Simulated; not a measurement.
Excited configurations of Np I: one electron is placed in a higher orbital outside [Rn] 5f4 6d1 7s1. The ground configuration is [Rn] 5f4 6d1 7s2. Calculated with a radial shooting solver on a logarithmic mesh with Libxc functionals: Dirac Kohn-Sham, PBE, spin-unpolarised, spherical densities, finite nucleus; open shells fill j = l - 1/2 first; Fermi nuclear charge, rms radius 5.7436 fm. Excitation = E - E(ground); binding = E(ion) - E, where the ion is the core of charge +1; n* = 1/sqrt(2 binding) in atomic units, and the quantum defect is n - n*.

| outer orbital | excitation (eV) | binding (eV) | n* | quantum defect |
|---|---|---|---|---|
| 6f5/2 | 5.809 | 0.931 | 3.824 | 2.176 |
| 7p1/2 | 2.731 | 4.008 | 1.842 | 5.158 |
| 7d3/2 | 5.248 | 1.492 | 3.020 | 3.980 |
| 7f5/2 | 6.085 | 0.655 | 4.559 | 2.441 |

The Delta-SCF ionisation energy is 6.740 eV (NIST Atomic Spectra Database: 6.266 eV, measured). Self-interaction in the functional shifts the binding energies and quantum defects, so they are the method's values and not measured ones. Spin polarisation and multiplet splitting are left out, so open shells lie too high by an amount that depends on their filling.

Beside tabulated values, note that spin-unpolarised runs miss the spin-polarisation part of the exchange energy of open shells.

Cost: 6 timed runs behind this took 0.28 to 0.4 s of wall time each (median 0.29 s), on one thread (processor not recorded).
